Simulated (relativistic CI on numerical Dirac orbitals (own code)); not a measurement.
# Inner-shell lines of Ag XXXIV

Calculated at this level of theory: Dirac-Coulomb-Breit CI, separate exchange-only KLI orbitals for each configuration, model QED (radiative potential, 1s self-energy scaled to tabulated hydrogen-like ionisation energies), valence Slater integrals scaled by 0.9 (own radial code, finite nucleus).

CI space (outside the closed core 1s2 2s2): 2p6.3s2.3p2, 2p5.3s2.3p2.3d, 2p5.3s2.3p2.4s, 2p5.3s2.3p2.4d, 2p5.3s.3p3.4s, 2p6.3s.3p3. Levels of other configurations are missing.

The table holds the strongest lines. The upper levels have an inner-shell vacancy. Auger decay, open to those above the ionisation limit, is not computed, and radiative decays to configurations outside the model are missing too. Absolute energies can be off by a few tenths of a per cent, and at this charge the scaling can make term splittings too narrow, so close lines can change order. LS names give the leading component, which can be well under half, for lower levels too. Brackets number the levels in order of energy.

```csv
E (eV),Upper,Lower,A (s⁻¹),gA (s⁻¹)
3241.1,2p5.3s2.3p2.3d 1F°_3 [64],2p6.3s2.3p2 1D_2 [3],6.62e+13,4.64e+14
3243.7,2p5.3s2.3p2.3d 3D°_2 [62],2p6.3s2.3p2 3P_1 [2],8.72e+13,4.36e+14
3246.9,2p5.3s2.3p2.3d 1F°_3 [104],2p6.3s2.3p2 3P_2 [4],6.61e+13,4.63e+14
3250.9,2p5.3s2.3p2.3d 1F°_3 [72],2p6.3s2.3p2 1D_2 [3],1.52e+14,1.07e+15
3252.1,2p5.3s2.3p2.3d 3P°_1 [69],2p6.3s2.3p2 3P_1 [2],2.30e+14,6.91e+14
3252.9,2p5.3s2.3p2.3d 3P°_2 [73],2p6.3s2.3p2 1D_2 [3],1.64e+14,8.21e+14
3254.2,2p5.3s2.3p2.3d 1P°_1 [115],2p6.3s2.3p2 1S_0 [5],2.87e+14,8.60e+14
3254.2,2p5.3s2.3p2.3d 3P°_1 [74],2p6.3s2.3p2 1D_2 [3],2.61e+14,7.84e+14
3255.9,2p5.3s2.3p2.3d 3D°_3 [112],2p6.3s2.3p2 3P_2 [4],1.35e+14,9.48e+14
3259.9,2p5.3s2.3p2.3d 3P°_1 [113],2p6.3s2.3p2 3P_2 [4],2.56e+14,7.69e+14
3260.8,2p5.3s2.3p2.3d 3P°_2 [114],2p6.3s2.3p2 3P_2 [4],1.45e+14,7.25e+14
3409.7,2p5.3s2.3p2.3d 3P°_2 [161],2p6.3s2.3p2 3P_2 [4],1.16e+14,5.79e+14
3410.1,2p5.3s2.3p2.3d 3P°_2 [136],2p6.3s2.3p2 1D_2 [3],1.09e+14,5.46e+14
3413.2,2p5.3s2.3p2.3d 3D°_1 [119],2p6.3s2.3p2 3P_0 [1],2.17e+14,6.51e+14
3417.6,2p5.3s2.3p2.3d 3F°_3 [140],2p6.3s2.3p2 1D_2 [3],9.79e+13,6.86e+14
3421.1,2p5.3s2.3p2.3d 3D°_3 [169],2p6.3s2.3p2 3P_2 [4],1.35e+14,9.45e+14
3422.6,2p5.3s2.3p2.3d 3D°_1 [173],2p6.3s2.3p2 1S_0 [5],1.53e+14,4.59e+14
4116.9,2p5.3s2.3p2.4d 3D°_3 [332],2p6.3s2.3p2 3P_2 [4],7.22e+13,5.06e+14
4118.4,2p5.3s2.3p2.4d 3P°_2 [333],2p6.3s2.3p2 3P_2 [4],8.96e+13,4.48e+14
4119.2,2p5.3s2.3p2.4d 1F°_3 [275],2p6.3s2.3p2 1D_2 [3],7.13e+13,4.99e+14
```

Run time: the run behind this took 1.1 s of wall time on one thread (processor not recorded).
